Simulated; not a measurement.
# Which is lower?

The two ends of one reaction step of C2H10SSi, closed shell (PBE0-D4/def2-TZVP).

A:

Si1  (-0.251, 0.626, 2.237)
C2  (0.794, -0.507, -1.694)
C3  (-0.532, -1.116, -1.277)
H4  (-0.014, 1.117, 3.618)
H5  (-1.443, -0.254, 2.208)
H6  (0.947, -0.127, 1.785)
H7  (1.098, 0.286, -1.006)
S8  (-0.718, 2.236, 0.910)
H9  (0.733, -0.067, -2.692)
H10  (1.590, -1.256, -1.713)
H11  (-0.467, -1.574, -0.286)
H12  (-1.320, -0.360, -1.239)
H13  (-0.853, -1.894, -1.974)
H14  (0.437, 2.891, 1.121)
(Å)

B:

```
14
angstrom
Si 0.4250 -0.2646 1.2115
C 0.4675 -0.6175 -0.6279
C -0.5763 -1.6370 -1.0741
H 1.4446 0.7517 1.5950
H -0.9141 0.2489 1.6192
H 0.6890 -1.5043 1.9944
H 0.7314 3.2732 0.4435
S -0.4023 3.3263 -0.2720
H 0.3249 0.3344 -1.1495
H 1.4750 -0.9623 -0.8850
H -0.4398 -2.5984 -0.5719
H -1.5896 -1.2935 -0.8498
H -0.5235 -1.8187 -2.1505
H -1.1119 2.7615 0.7170
```

Basis: def2-TZVPP; cores frozen in the correlated methods. B3LYP uses VWN-RPA correlation.

Which structure is lower at CCSD(T), and by how much? (To be estimated.)

Computed: A, by 0.631 eV (electronic energy, against the other). By their contacts, A is a complex of SiH₄S ([SiH3][SH]) + C₂H₆ (CC) and B is a complex of C₂H₈Si (CC[SiH3]) + H₂S.

All methods give the same order:

```json
{"method": "SPW92", "E(B) − E(A) (eV)": "0.592"}
{"method": "PBE-D4", "E(B) − E(A) (eV)": "0.656"}
{"method": "BLYP-D4", "E(B) − E(A) (eV)": "0.643"}
{"method": "r2SCAN-D4", "E(B) − E(A) (eV)": "0.682"}
{"method": "B97M-V", "E(B) − E(A) (eV)": "0.671"}
{"method": "PBE0-D4", "E(B) − E(A) (eV)": "0.669"}
{"method": "B3LYP-D4", "E(B) − E(A) (eV)": "0.658"}
{"method": "r2SCAN0-D4", "E(B) − E(A) (eV)": "0.686"}
{"method": "BHLYP-D4", "E(B) − E(A) (eV)": "0.679"}
{"method": "CAM-B3LYP-D4", "E(B) − E(A) (eV)": "0.639"}
{"method": "wB97X-V", "E(B) − E(A) (eV)": "0.650"}
{"method": "wB97M-V", "E(B) − E(A) (eV)": "0.637"}
{"method": "B2PLYP", "E(B) − E(A) (eV)": "0.667"}
{"method": "PBE-QIDH", "E(B) − E(A) (eV)": "0.674"}
{"method": "RPA on PBE", "E(B) − E(A) (eV)": "0.607"}
{"method": "HF", "E(B) − E(A) (eV)": "0.712"}
{"method": "MP2", "E(B) − E(A) (eV)": "0.662"}
{"method": "CCSD", "E(B) − E(A) (eV)": "0.635"}
{"method": "CCSD(T)", "E(B) − E(A) (eV)": "0.631"}
```

The T1 diagnostic stays at or below 0.010.

Labels in which every atom is bracketed show which atoms are joined, not bond orders.

For scale, one of the runs: CCSD(T)/def2-TZVPP, 286 basis functions, launched by `dft run in.yaml --threads 8 --pin off --events-out ev --progress --plain --max-ram 19148MiB`. Time: 24 s of wall clock on 8 CPU threads of an Intel Xeon 6975P-C; the host was shared. Peak host memory: 8.8 GiB.
